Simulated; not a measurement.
Relaxation of GeH5Si (intended: SMILES [SiH3][GeH2]; torsions set: H3-Si1-Ge2-H6 = 180 deg). Method: PBE0/def2-TZVP, unrestricted.

Input:
```yaml
crystal:
  periodic: [false, false, false]
  atoms:
    - { symbol: Si, position_ang: [-0.9328, -0.1776, 0.1969] }
    - { symbol: Ge, position_ang: [1.3811, -0.4466, -0.3041] }
    - { symbol: H, position_ang: [-1.7084, -0.9633, -0.7648] }
    - { symbol: H, position_ang: [-1.2622, 1.2408, 0.05] }
    - { symbol: H, position_ang: [-1.2989, -0.6073, 1.5498] }
    - { symbol: H, position_ang: [2.1565, 0.4107, 0.7499] }
    - { symbol: H, position_ang: [1.6648, 0.5432, -1.4776] }
basis:
  gaussian: { orbitals: def2-TZVP }
hamiltonian:
  xc: pbe0
magnetization:
  spin_polarized: true
  initial_magnetization: 1
relax:
  f_tol: 0.004
  max_steps: 150
  escape_saddle: false
```

Output:

```
[...]
integrals: 0.04 GiB planned
889 factors; their error is unknown
mean field: 0.55 GiB planned
mean field evaluation 1: about -64464.4667 eV, gradient 1.3e1 eV
mean field evaluation 2: about -64464.7748 eV, gradient 1.2e1 eV
mean field evaluation 4: about -64465.2042 eV, gradient 5.2e-1 eV
mean field evaluation 8: about -64465.5100 eV, gradient 9.0e-2 eV
mean field evaluation 16: about -64465.5100 eV, gradient 5.1e-5 eV
mean field -64465.51003649 eV, -2369.0637975489 hartree, gradient 5.1e-5 eV, S^2 0.753119; 0 other end points of the search recorded, 0 dependent functions left out
the calculation of the forces begins
reference -64465.51006669 eV, -2369.0637986586 hartree; 26, 25 occupied and 89, 90 virtual orbitals, 889 factors
relax step   1: F+E_penalty+E_count = -64465.51003649 eV  Δ(F+E_penalty+E_count) = +0.000e0 eV  max|allowed force component| = 1.175e0 eV/Å  Δτ_max = 0.0000 Å  (27 SCF iters, accepted)
these checks for a lower state are left out or cut short: starts, cluster_reference, orbital_swaps, neighbouring_geometries, increment
integrals: 0.04 GiB planned
889 factors; their error is unknown
mean field: 0.55 GiB planned
mean field -64465.64209442 eV, -2369.0686505884 hartree, gradient 1.5e-5 eV, S^2 0.753241; 0 other end points of the search recorded, 0 dependent functions left out
the calculation of the forces begins
reference -64465.64212525 eV, -2369.0686517214 hartree; 26, 25 occupied and 89, 90 virtual orbitals, 889 factors
relax step   2: F+E_penalty+E_count = -64465.64209442 eV  Δ(F+E_penalty+E_count) = -1.321e-1 eV  max|allowed force component| = 6.062e-1 eV/Å  Δτ_max = 0.1936 Å  (30 SCF iters, accepted)
these checks for a lower state are left out or cut short: starts, cluster_reference, orbital_swaps, neighbouring_geometries, increment
integrals: 0.04 GiB planned
889 factors; their error is unknown
mean field: 0.55 GiB planned
mean field -64465.69570055 eV, -2369.0706205771 hartree, gradient 6.9e-5 eV, S^2 0.753178; 0 other end points of the search recorded, 0 dependent functions left out
the calculation of the forces begins
reference -64465.69573119 eV, -2369.0706217032 hartree; 26, 25 occupied and 89, 90 virtual orbitals, 889 factors
relax step   3: F+E_penalty+E_count = -64465.69570055 eV  Δ(F+E_penalty+E_count) = -5.361e-2 eV  max|allowed force component| = 2.806e-1 eV/Å  Δτ_max = 0.0837 Å  (27 SCF iters, accepted)
these checks for a lower state are left out or cut short: starts, cluster_reference, orbital_swaps, neighbouring_geometries, increment
integrals: 0.04 GiB planned
889 factors; their error is unknown
mean field: 0.55 GiB planned
mean field evaluation 32: about -64465.7181 eV, gradient 6.4e-4 eV
mean field -64465.71813882 eV, -2369.0714451683 hartree, gradient 1.1e-5 eV, S^2 0.753465; 0 other end points of the search recorded, 0 dependent functions left out
the calculation of the forces begins
reference -64465.71817006 eV, -2369.0714463164 hartree; 26, 25 occupied and 89, 90 virtual orbitals, 889 factors
relax step   4: F+E_penalty+E_count = -64465.71813882 eV  Δ(F+E_penalty+E_count) = -2.244e-2 eV  max|allowed force component| = 1.394e-1 eV/Å  Δτ_max = 0.1462 Å  (30 SCF iters, accepted)
these checks for a lower state are left out or cut short: starts, cluster_reference, orbital_swaps, neighbouring_geometries, increment
integrals: 0.04 GiB planned
889 factors; their error is unknown
mean field: 0.55 GiB planned
mean field -64465.72077437 eV, -2369.0715420232 hartree, gradient 4.5e-5 eV, S^2 0.753362; 0 other end points of the search recorded, 0 dependent functions left out
the calculation of the forces begins
reference -64465.72080563 eV, -2369.0715431721 hartree; 26, 25 occupied and 89, 90 virtual orbitals, 889 factors
relax step   5: F+E_penalty+E_count = -64465.72077437 eV  Δ(F+E_penalty+E_count) = -2.636e-3 eV  max|allowed force component| = 4.223e-2 eV/Å  Δτ_max = 0.0319 Å  (28 SCF iters, accepted)
these checks for a lower state are left out or cut short: starts, cluster_reference, orbital_swaps, neighbouring_geometries, increment
integrals: 0.04 GiB planned
889 factors; their error is unknown
mean field: 0.55 GiB planned
mean field -64465.72087553 eV, -2369.0715457409 hartree, gradient 4.9e-5 eV, S^2 0.753422; 0 other end points of the search recorded, 0 dependent functions left out
the calculation of the forces begins
reference -64465.72090687 eV, -2369.0715468926 hartree; 26, 25 occupied and 89, 90 virtual orbitals, 889 factors
relax step   6: F+E_penalty+E_count = -64465.72087553 eV  Δ(F+E_penalty+E_count) = -1.012e-4 eV  max|allowed force component| = 2.660e-2 eV/Å  Δτ_max = 0.0233 Å  (27 SCF iters, accepted)
these checks for a lower state are left out or cut short: starts, cluster_reference, orbital_swaps, neighbouring_geometries, increment
integrals: 0.04 GiB planned
889 factors; their error is unknown
mean field: 0.55 GiB planned
mean field -64465.72117134 eV, -2369.0715566117 hartree, gradient 4.7e-5 eV, S^2 0.753387; 0 other end points of the search recorded, 0 dependent functions left out
the calculation of the forces begins
reference -64465.72120266 eV, -2369.0715577625 hartree; 26, 25 occupied and 89, 90 virtual orbitals, 889 factors
relax step   7: F+E_penalty+E_count = -64465.72117134 eV  Δ(F+E_penalty+E_count) = -2.958e-4 eV  max|allowed force component| = 4.339e-3 eV/Å  Δτ_max = 0.0148 Å  (27 SCF iters, accepted)
these checks for a lower state are left out or cut short: starts, cluster_reference, orbital_swaps, neighbouring_geometries, increment
integrals: 0.04 GiB planned
889 factors; their error is unknown
mean field: 0.55 GiB planned
mean field -64465.72120935 eV, -2369.0715580085 hartree, gradient 9.8e-6 eV, S^2 0.753388; 0 other end points of the search recorded, 0 dependent functions left out
the calculation of the forces begins
reference -64465.72124068 eV, -2369.0715591596 hartree; 26, 25 occupied and 89, 90 virtual orbitals, 889 factors
relax step   8: F+E_penalty+E_count = -64465.72120935 eV  Δ(F+E_penalty+E_count) = -3.801e-5 eV  max|allowed force component| = 2.315e-3 eV/Å  Δτ_max = 0.0091 Å  (25 SCF iters, accepted)
these checks for a lower state are left out or cut short: starts, cluster_reference, orbital_swaps, neighbouring_geometries, increment
integrals: 0.04 GiB planned
889 factors; their error is unknown
mean field: 0.55 GiB planned
mean field -64465.72123679 eV, -2369.0715590167 hartree, gradient 4.7e-5 eV, S^2 0.753388; 0 other end points of the search recorded, 0 dependent functions left out
the calculation of the forces begins
reference -64465.72126812 eV, -2369.0715601683 hartree; 26, 25 occupied and 89, 90 virtual orbitals, 889 factors
relax step   9: F+E_penalty+E_count = -64465.72123679 eV  Δ(F+E_penalty+E_count) = -2.743e-5 eV  max|allowed force component| = 2.999e-3 eV/Å  Δτ_max = 0.0183 Å  (27 SCF iters, accepted)
integrals: 0.04 GiB planned
889 factors; their error is unknown
mean field: 0.55 GiB planned
mean field evaluation 64: about -64464.8392 eV, gradient 1.2e1 eV
mean field -64465.72123679 eV, -2369.0715590167 hartree, gradient 4.7e-5 eV, S^2 0.753388; 1 other end points of the search recorded, 0 dependent functions left out
the calculation of the forces begins
reference -64465.72126812 eV, -2369.0715601683 hartree; 26, 25 occupied and 89, 90 virtual orbitals, 889 factors
Total energy: -64465.72126812 eV, -2369.0715601683 hartree
Atom 0 at    -0.969715    -0.118131     0.193203 Å, force    -0.000120    -0.000761    -0.001105 eV/Å
Atom 1 at     1.357475    -0.236624    -0.241224 Å, force     0.001800     0.001632    -0.000453 eV/Å
Atom 2 at    -1.690188    -0.893871    -0.849511 Å, force     0.000354     0.001231     0.001642 eV/Å
Atom 3 at    -1.483506     1.279961     0.189347 Å, force    -0.000113    -0.000803    -0.000164 eV/Å
Atom 4 at    -1.238031    -0.720913     1.524566 Å, force    -0.000437     0.000149    -0.000545 eV/Å
Atom 5 at     2.246482     0.434722     0.824735 Å, force    -0.000970    -0.000885    -0.002375 eV/Å
Atom 6 at     1.777584     0.254757    -1.641016 Å, force    -0.000513    -0.000563     0.002999 eV/Å
Dipole moment:    -0.033216     0.001486     0.006173 e Å
```

Vibrations at the relaxed geometry, end of the output:

```
the calculation of the forces begins
reference -64465.72121951 eV, -2369.0715583817 hartree; 26, 25 occupied and 89, 90 virtual orbitals, 889 factors
Total energy: -64465.72127060 eV, -2369.0715602594 hartree
Atom 0 at    -0.969715    -0.118131     0.193203 Å, force    -0.000104    -0.000716    -0.001110 eV/Å
Atom 1 at     1.357475    -0.236624    -0.241224 Å, force     0.001814     0.001570    -0.000451 eV/Å
Atom 2 at    -1.690188    -0.893871    -0.849511 Å, force     0.000352     0.001223     0.001631 eV/Å
Atom 3 at    -1.483507     1.279961     0.189347 Å, force    -0.000124    -0.000807    -0.000159 eV/Å
Atom 4 at    -1.238031    -0.720913     1.524566 Å, force    -0.000438     0.000142    -0.000537 eV/Å
Atom 5 at     2.246482     0.434722     0.824735 Å, force    -0.000980    -0.000866    -0.002404 eV/Å
Atom 6 at     1.777584     0.254757    -1.641016 Å, force    -0.000520    -0.000547     0.003031 eV/Å
Dipole moment:    -0.033216     0.001487     0.006173 e Å
Vibrations: 115.20 342.17 369.37 394.28 555.84 600.22 826.99 887.70 933.83 937.70 2109.65 2133.57 2203.84 2228.30 2236.63 cm⁻¹, zero-point energy 1.046135 eV
```

Outcome: the intended bonds are there; minimum. <S²> = 0.75. Bonds are judged by distance (1.2 times the sum of covalent radii, 1.32 for bridging hydrogen, 1.5 where pieces are held stiffly; atoms across a flat four-ring of two O, N, S or halogen bridges, and doubly bridged s-block atoms, are not joined).
